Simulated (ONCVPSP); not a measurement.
**Scattering properties, ONCV potential for copper**

ONCVPSP 4.0.1 input, shortened (lines: element, Z, core and valence counts, functional; n l f; lmax; l rc ep ncon nbas qcut; lloc lpopt rc5 dvloc0; l nproj debl; icmod fcfact rcfact), PBEsol, scalar-relativistic:

```
  Cu 29.00    3    4  -116133      upf
    1    0    2.00
    2    0    2.00
    2    1    6.00
    3    0    2.00
    3    1    6.00
    3    2   10.00
    4    0    0.50
    3
    0    0.95    0.00    3    6   10.10
    1    0.95    0.00    3    8   13.60
    2    1.00    0.00    4    9   19.00
    3    1.00    0.03    3    7   10.20
    4    4    0.95    3.00
    0    2    0.50
    1    1    3.20
    2    2    3.80
    3    1    1.00
    1    1.22    0.00
```

The phase is arctan(r·R′/R) of the radial function R(r), unwrapped; energies in Ha, scanned from -6 to 5 Ha. A pole is an energy at which the radial function vanishes at the test radius. The pseudo phase is shifted by a multiple of π to meet the all-electron one at the reference energy, and phase errors are pseudo minus all-electron; the curves can meet again beyond the range given. Levels narrower than the energy grid can be missing from the lists of poles.

| channel | radius (bohr) | reference energy (Ha) | poles, all-electron | poles, pseudo | unbroken range about the reference energy with phases within 0.05 rad | phase error 1 Ha above the reference energy (rad) |
| --- | --- | --- | --- | --- | --- | --- |
| s | 0.96 | -0.30 | -1.66 | -1.66 | the whole range | -0.000 |
| p | 0.96 | -2.80 | 0.01 | 0.03 | the whole range | +0.000 |
| d | 1.01 | -0.34 | 1.78 | 1.78 | the whole range | +0.000 |
| f | 1.01 | 0.03 | none | none | the whole range | +0.000 |

Phases in the s channel:

```json
{"E (Ha)": "-5.96", "all-electron": "-0.524", "pseudo": "-0.524"}
{"E (Ha)": "-5.68", "all-electron": "-0.713", "pseudo": "-0.713"}
{"E (Ha)": "-5.40", "all-electron": "-0.870", "pseudo": "-0.870"}
{"E (Ha)": "-5.12", "all-electron": "-0.997", "pseudo": "-0.997"}
{"E (Ha)": "-4.84", "all-electron": "-1.100", "pseudo": "-1.100"}
{"E (Ha)": "-4.56", "all-electron": "-1.184", "pseudo": "-1.184"}
{"E (Ha)": "-4.28", "all-electron": "-1.252", "pseudo": "-1.252"}
{"E (Ha)": "-4.00", "all-electron": "-1.310", "pseudo": "-1.310"}
{"E (Ha)": "-3.72", "all-electron": "-1.358", "pseudo": "-1.358"}
{"E (Ha)": "-3.44", "all-electron": "-1.399", "pseudo": "-1.399"}
{"E (Ha)": "-3.16", "all-electron": "-1.435", "pseudo": "-1.435"}
{"E (Ha)": "-2.88", "all-electron": "-1.466", "pseudo": "-1.466"}
{"E (Ha)": "-2.60", "all-electron": "-1.494", "pseudo": "-1.494"}
{"E (Ha)": "-2.32", "all-electron": "-1.519", "pseudo": "-1.519"}
{"E (Ha)": "-2.04", "all-electron": "-1.542", "pseudo": "-1.542"}
{"E (Ha)": "-1.76", "all-electron": "-1.563", "pseudo": "-1.563"}
{"E (Ha)": "-1.48", "all-electron": "-1.583", "pseudo": "-1.583"}
{"E (Ha)": "-1.20", "all-electron": "-1.602", "pseudo": "-1.602"}
{"E (Ha)": "-0.92", "all-electron": "-1.619", "pseudo": "-1.619"}
{"E (Ha)": "-0.64", "all-electron": "-1.636", "pseudo": "-1.636"}
{"E (Ha)": "-0.36", "all-electron": "-1.652", "pseudo": "-1.652"}
{"E (Ha)": "-0.08", "all-electron": "-1.667", "pseudo": "-1.667"}
{"E (Ha)": "0.20", "all-electron": "-1.683", "pseudo": "-1.683"}
{"E (Ha)": "0.48", "all-electron": "-1.698", "pseudo": "-1.698"}
{"E (Ha)": "0.76", "all-electron": "-1.713", "pseudo": "-1.713"}
{"E (Ha)": "1.04", "all-electron": "-1.728", "pseudo": "-1.728"}
{"E (Ha)": "1.32", "all-electron": "-1.743", "pseudo": "-1.743"}
{"E (Ha)": "1.60", "all-electron": "-1.759", "pseudo": "-1.759"}
{"E (Ha)": "1.88", "all-electron": "-1.775", "pseudo": "-1.775"}
{"E (Ha)": "2.16", "all-electron": "-1.791", "pseudo": "-1.791"}
{"E (Ha)": "2.44", "all-electron": "-1.808", "pseudo": "-1.808"}
{"E (Ha)": "2.72", "all-electron": "-1.826", "pseudo": "-1.826"}
{"E (Ha)": "3.00", "all-electron": "-1.845", "pseudo": "-1.845"}
{"E (Ha)": "3.28", "all-electron": "-1.865", "pseudo": "-1.866"}
{"E (Ha)": "3.56", "all-electron": "-1.887", "pseudo": "-1.888"}
{"E (Ha)": "3.84", "all-electron": "-1.911", "pseudo": "-1.911"}
{"E (Ha)": "4.12", "all-electron": "-1.936", "pseudo": "-1.937"}
{"E (Ha)": "4.40", "all-electron": "-1.964", "pseudo": "-1.965"}
{"E (Ha)": "4.68", "all-electron": "-1.995", "pseudo": "-1.996"}
{"E (Ha)": "4.96", "all-electron": "-2.029", "pseudo": "-2.031"}
```

The ONCVPSP run behind this took 5 s on one thread (processor not recorded).
